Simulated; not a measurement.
Program: an electronic-structure code.

The input (input.yaml):

```yaml
crystal:
  lattice:
    - [6.073178, 0.0, 0.0]
    - [0.0, 6.073178, 0.0]
    - [0.0, 0.0, 6.073178]
  atoms:
    - { symbol: O, position: [0.78333313, 0.74577053, 0.79448587] }
    - { symbol: H, position: [0.94677809, 0.75939535, 0.78753] }
    - { symbol: H, position: [0.74524701, 0.66577994, 0.6393955] }
    - { symbol: O, position: [0.26762878, 0.87241595, 0.93274515] }
    - { symbol: H, position: [0.27176366, 0.97262681, 0.79401891] }
    - { symbol: H, position: [0.40718216, 0.77988527, 0.91957785] }
    - { symbol: O, position: [0.68426945, 0.51665144, 0.41908863] }
    - { symbol: H, position: [0.75591389, 0.62337817, 0.32424634] }
    - { symbol: H, position: [0.55025875, 0.44421759, 0.33380513] }
    - { symbol: O, position: [-0.04322454, 0.90302324, 0.26914554] }
    - { symbol: H, position: [0.08438981, 0.88835038, 0.17678816] }
    - { symbol: H, position: [0.0010261, 0.98224434, 0.39873824] }
    - { symbol: O, position: [0.34577222, 0.29237691, 0.26198236] }
    - { symbol: H, position: [0.25988636, 0.2157192, 0.38243888] }
    - { symbol: H, position: [0.23413349, 0.34112778, 0.14855852] }
    - { symbol: O, position: [0.97337294, 0.35971921, 0.94008076] }
    - { symbol: H, position: [0.90905525, 0.50187559, 0.90121083] }
    - { symbol: H, position: [1.02213597, 0.28300908, 0.80813696] }
    - { symbol: Ag, position: [0.65924645, 0.08634959, 0.11257466] }
    - { symbol: F, position: [0.16685142, 0.14043983, 0.59538417] }
basis:
  ecutwfc: 420.0
kpoints:
  mp_grid: { grid: [1, 1, 1] }
hamiltonian:
  xc: pbe
  dispersion: d3bj
scf:
  occupations: { method: fermi_dirac, width: 0.02 }
  lower_state_search: "off"
  max_iter: 100
md:
  timestep: 0.75
  n_steps: 25
  ensemble: nve
  temperature: 350.0
  initial_velocities: maxwell_boltzmann
  seed: 825559
  temperature_schedule: [{ n_steps: 10, end_temperature: 100.0 }]
```

Command:

```bash
$ dft run input.yaml --threads 1 --pin off --max-ram 3072MiB --backend cpu --events-out ev --progress --plain --runs-dir out
```

Task: Does this input run?

Result: The program refused the input.

```
Error: invalid value for `md.temperature_schedule`: only applies to ensemble: nvt_langevin, nvt_nose_hoover or npt_langevin, whose set-point it moves — drop it or switch ensemble
```

The PBE-D3(BJ) dynamics run behind this (20 atoms in its input) lasted 0.07 s of wall time on one thread of Intel Xeon Platinum 8581C (Emerald Rapids), with a peak memory of 0.12 GiB. The host was shared with other jobs. The program was a development build.
